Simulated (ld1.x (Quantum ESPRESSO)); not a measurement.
curium, TM: configuration errors across variants

Cm, norm-conserving Troullier–Martins (Kleinman–Bylander form), made with ld1.x (Quantum ESPRESSO) 7.5 (LDA (PZ), fully relativistic). Core [Xe] 4f14 5d10, reference 5f7 6s2 6p6 6d1 7s2 7p0. Waves: 6p (bound): rc 1.95 bohr; 6d (bound): rc 3.55 bohr; 5f (bound): rc 1.10 bohr; 6s (bound): rc 1.40 bohr. Local part: the s channel. Core correction: none.

Open shells are filled in proportion to 2j + 1 (rel_dist='average').

Occupied shells without a wave of their own: 7s. They enter only through the test configuration that unscreens the potential.

All-electron excitation energies from the reference (eV): (1) 5f7 6s2 6p6 6d1 7s1 7p0 7.392; (2) 5f7 6s2 6p6 6d1 7s0 7p0 20.539; (3) 5f7 6s2 6p6 6d0 7s0 7p0 39.523; (4) 5f7 6s2 6p6 6d1 7s0 7p2 7.410; (5) 5f7 6s2 6p6 6d1 7s0 7p1 11.879; (6) 5f7 6s2 6p6 6d1 7s1.5 7p0 3.011; (7) 5f7 6s2 6p6 6d0 7s2 7p0 5.441.

For the base: The 7s level has no wave, so the channel is fitted at the deeper level alone: the likely source of the large errors.

On the changes marked as counting shells twice: ld1.x takes every shell without a wave as core, so the model core holds the marked electrons as well and exchange and correlation see them twice. This cancels in the reference configuration, but the file is broken for other ones, and its errors say nothing about a proper core correction.

Tests that are not counted but printed errors over 1 eV. “local potential the p channel”: 5f7 6s2 6p6 6d1 7s0 7p2 (solver errors, printed error -2362 eV); 5f7 6s2 6p6 6d1 7s0 7p1 (solver errors, printed error -2.9 eV).

4 further variants failed, have other tests or another functional or relativity, and are left out.

The file “local potential the p channel” misses its own reference levels by 8.7 eV. The file “all radii scaled by about 1.38 (s 1.94, p 2.70, d 4.90, f 1.52 bohr)” misses its own reference levels by 0.8 eV. The file “wave 6s (bound): rc 1.40 bohr becomes 6s (bound): rc 1.84 bohr” misses its own reference levels by 0.5 eV.

Errors AE − PS in meV (a dash: test not solved or not reliable):

| change | (1) | (2) | (3) | (4) | (5) | (6) | (7) | bound ghosts |
| --- | --- | --- | --- | --- | --- | --- | --- | --- |
| base | -88 | -223 | -299 | -119 | -157 | -39 | -4.2 | not determined |
| wave 6d (bound): rc 3.55 bohr becomes 6d (bound): rc 4.74 bohr | -92 | -248 | -196 | -126 | -169 | -40 | +31 | not determined |
| core correction a·sin(br)/r model core inside 0.62 bohr (7s counted twice) | -187 | -689 | -1195 | -207 | -250 | – | -61 | not determined |
| wave 5f (bound): rc 1.10 bohr becomes 5f (bound): rc 1.68 bohr | -88 | -223 | -298 | -119 | -157 | -39 | -3.9 | not determined |
| local potential the p channel | -307 | -779 | -1055 | – | – | -136 | -10 | not determined |
| all radii scaled by about 1.38 (s 1.94, p 2.70, d 4.90, f 1.52 bohr) | -985 | -2522 | -3130 | -1772 | -2070 | -434 | +13 | not determined |
| wave 6s (bound): rc 1.40 bohr becomes 6s (bound): rc 1.84 bohr | -643 | -1631 | -2167 | -1153 | -1349 | -284 | -17 | not determined |

(1) Give the same row for: wave 6p (bound): rc 1.95 bohr becomes 6p (bound): rc 1.76 bohr.

## Answers

(1) -88, -223, -299, –, –, -39, -4.0; bound ghosts: not determined. Not counted: 5f7 6s2 6p6 6d1 7s0 7p2 (solver errors, printed error -2535 eV); 5f7 6s2 6p6 6d1 7s0 7p1 (solver errors, printed error -5.1 eV).

Cost: 8 timed runs behind this took 3.6 to 5.5 s of wall time each (median 3.8 s), on one thread (processor not recorded).
